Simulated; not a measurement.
Values are calculated unless marked as measured or tabulated.
Species: Am. Configuration: [Xe] 4f14 5d10 5f7 6p6 7s2 6d2 (not the ground configuration).

Level of theory: Dirac Kohn-Sham, RPBE, spin-unpolarised, spherical densities, finite nucleus; open shells are shared between the two j in proportion to 2j + 1; Fermi nuclear charge, rms radius 5.9048 fm (a radial shooting solver on a logarithmic mesh with Libxc functionals).

Energy parts (hartree):
total: -30493.0448
kinetic: 37954.1587
electron-nucleus: -79243.6895
Hartree: 11305.0015
exchange-correlation: -508.5155

Orbitals (lengths in bohr, moments of r in powers of bohr; r(90%) holds 90 % of the orbital's charge):
orbital  occ.  eigenvalue (hartree)  r(90%)  small-component weight
1s1/2       2             -4596.954  0.0242                1.37e-01
2s1/2       2             -869.3843  0.0853                3.26e-02
2p1/2       2             -840.2765  0.0737                3.28e-02
2p3/2       4             -675.1262  0.0878                2.73e-02
3s1/2       2             -221.8926   0.207                1.12e-02
3p1/2       2             -208.3984   0.199                1.12e-02
3p3/2       4             -170.0251   0.226                9.60e-03
3d3/2       4             -148.5175   0.201                9.50e-03
3d5/2       6             -140.8721   0.209                9.10e-03
4s1/2       2             -57.75714   0.435                4.13e-03
4p1/2       2             -51.56756   0.437                4.03e-03
4p3/2       4             -41.40231   0.489                3.41e-03
4d3/2       4             -31.52145   0.495                3.20e-03
4d5/2       6             -29.67098   0.510                3.05e-03
4f5/2       6             -16.66566   0.512                2.71e-03
4f7/2       8             -16.17018   0.519                2.65e-03
5s1/2       2             -13.15689   0.885                1.37e-03
5p1/2       2             -10.68805   0.924                1.27e-03
5p3/2       4              -8.19266    1.04                1.05e-03
5d3/2       4              -4.55876    1.17                8.51e-04
5d5/2       6              -4.18589    1.21                8.03e-04
5f5/2       3              -0.33917    1.97                3.98e-04
5f7/2       4              -0.29218    2.03                3.80e-04
6p1/2       2              -1.32966    2.18                2.75e-04
6p3/2       4              -0.91063    2.54                2.06e-04
6d3/2     0.8              -0.12651    4.36                8.27e-05
6d5/2     1.2              -0.10078    4.73                7.18e-05
7s1/2       2              -0.17634    5.50                4.37e-05

The highest occupied level is 6d5/2 at -2.742 eV. Summed over all electrons, <r^2> = 101.1 bohr^2, which gives a Langevin (diamagnetic) susceptibility term of -80.1 x 10^-6 cm^3/mol.

Run on one thread of a shared host, so times are rough (Arm Neoverse N1): 0.28 s of CPU time, 0.28 s wall, 15 iterations on 2440 mesh points.
